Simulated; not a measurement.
Energy profile

The step: C₂H₈BNO ([CH3][NH][B]([CH3])[OH]) → CH₃BO ([CH3][B][O]) + CH₅N ([CH3][NH2]) (still joined by a long B–N bond); bonds formed: N2–H5; bonds broken: O4–H5; bonds weakened to dative contacts: B1–N2 (atoms numbered as in the saddle structure below).

```xyz
13
angstrom
B -0.6082 0.6839 0.3820
N 0.9174 0.4470 0.0242
C 1.4680 -0.9022 0.0522
O -0.4786 1.3881 1.4757
H 0.7471 1.1139 1.0733
C -1.8090 0.1277 -0.4485
H 1.2569 0.9732 -0.7735
H 2.5596 -0.8796 0.0619
H 1.1371 -1.4949 -0.8058
H 1.1320 -1.4028 0.9623
H -1.8097 0.5343 -1.4657
H -1.7480 -0.9609 -0.5552
H -2.7646 0.3722 0.0171
```

Electronic energies by CCSD(T) at an estimated basis limit (MP2 extrapolated from triple and quadruple zeta, plus CCSD(T) − MP2 in triple zeta), on PBE0-D4/def2-TZVP structures; C₂H₈BNO, closed shell; no counterpoise correction. Computed with an electronic-structure code (basis: def2-TZVPP and def2-QZVPP); correlated methods freeze the cores. Extrapolation: Hartree–Fock as exp(−7.88 √X), correlation as X^−2.97.

Q: Give the profile in kcal/mol, counted from the start structure. (Judge from chemistry; the value comes from the calculation.)

A: Computed:
```csv
point,kcal/mol
start structure,0.00
saddle,45.82
end structure,28.18
"separated: CH₃BO (linked as [CH3][B][O]; B1, O4, C6, H11, H12, H13; singlet) + CH₅N (linked as [CH3][NH2]; N2, C3, H5, H7, H8, H9, H10; singlet)",34.07
```

No T1 diagnostic of these runs exceeds 0.017.

For scale, one of the runs: CCSD(T)/def2-TZVPP, 267 basis functions, launched by `dft run in.yaml --threads 8 --pin off --events-out ev --progress --plain --max-ram 19148MiB`. The run took 100 s on 8 CPU threads of an Arm Neoverse V1 (shared host), with 7.2 GiB of host memory at its peak.
